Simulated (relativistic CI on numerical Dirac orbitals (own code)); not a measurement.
## What each ingredient does to the levels of Fr XL

Base calculation: Dirac-Coulomb-Breit CI, orbitals from a KLI potential per configuration, QED by a radiative potential, unscaled Slater integrals.

Configuration list (outside the closed core [Ar] 3d10): 4s²4p⁶4d¹⁰4f², 4s²4p⁶4d⁹4f³, 4s²4p⁶4d¹⁰4f5s, 4s²4p⁵4d¹⁰4f³, 4s²4p⁶4d¹⁰4f5p, 4s²4p⁶4d¹⁰5s², 4s4p⁶4d¹⁰4f³, 4s²4p⁶4d¹⁰5s5p, 4s²4p⁶4d¹⁰4f5d, 4s²4p⁶4d⁹4f²5s, 4s²4p⁶4d¹⁰5p², 4s²4p⁶4d¹⁰5s5d, 4s²4p⁶4d⁹4f5s², 4s²4p⁶4d¹⁰4f5f, 4s²4p⁶4d⁹4f²5p, 4s²4p⁶4d¹⁰5p5d. Levels of other configurations are missing.

Variants: (1) Breit term removed; (2) QED terms removed. Shifts of the energy above 4s²4p⁶4d¹⁰4f² ³H4, in cm⁻¹, for the lowest level and the first level of each name with at least 55 % of one term (blank where a level changes its place among those of its configuration and J or its character, or is not in the variant):

```tsv
Level	Base	Δ(1)	Δ(2)
4s²4p⁶4d¹⁰4f² ³H4	0	0	0
4s²4p⁶4d¹⁰4f² ³F2	31392	-945	-14
4s²4p⁶4d¹⁰4f² ³H5	80269	+3477	-295
4s²4p⁶4d¹⁰4f² ³F3	99592	+2338	-294
4s²4p⁶4d¹⁰4f² ³P0	117987	-1795	-42
4s²4p⁶4d¹⁰4f² ³H6	131059	+5558	-378
4s²4p⁶4d¹⁰4f² ³P1	169112	+857	-292
4s²4p⁶4d¹⁰4f² ³F4	185925	+6030	-591
4s²4p⁶4d¹⁰4f² ¹I6	194470	+6444	-508
4s²4p⁶4d¹⁰4f² ¹S0	339136	+2744	-545
4s²4p⁶4d⁹4f³ ⁵G°2	2122889	+4294	+565
4s²4p⁶4d⁹4f³ ⁵D°0	2192425	+3859	+476
```

At this charge energies of transitions that change n are usually good to better than 1 %, and those within a shell (Δn = 0) to a few per cent. Terms inside the open d or f shell come out 10 to 20 % too wide with unscaled integrals.

Ionisation energy from the two ground configurations alone: base 1721.14 eV; Breit term removed 1721.49 eV. The NIST ASD value (theoretical) is 1740 eV.

LS names give the leading component of a level, which can be under half, so a name can repeat, a term be missing and a line seem to break the LS rules.

Time and hardware: 3 timed runs behind this needed 1.3 to 1.8 s of wall time each, on one thread (processor not recorded).
